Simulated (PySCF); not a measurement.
## Finite-field polarisability of Si²⁺ (silicon, charge +2)

[Ne] 3s2, closed-shell 1S. Computed with PySCF 2.14 in x2c-TZVPPall with one added diffuse shell each of s, p, d type (6s6p4d1f, 51 functions), with the spin-free X2C one-electron Hamiltonian (Gaussian nucleus). Frozen: [Ne]. Energy changes in a uniform field (μhartree):

| axis | F (au) | HF | MP2 | CCSD | CCSD(T) |
| --- | --- | --- | --- | --- | --- |
| x | 0.004 | -99.559 | -96.714 | -95.465 | -95.465 |
| x | 0.008 | -398.253 | -386.875 | -381.883 | -381.883 |

(1) Derive α along x at CCSD(T) from the two fields.

(2) And the mean polarisability at each level?

Results:

(1) With ΔE = −αF²/2 − γF⁴/24, α = −(16 ΔE(F) − ΔE(2F))/(6F²) = 11.93 bohr³.

(2) HF 12.44, MP2 12.09, CCSD 11.93, CCSD(T) 11.93 bohr³.
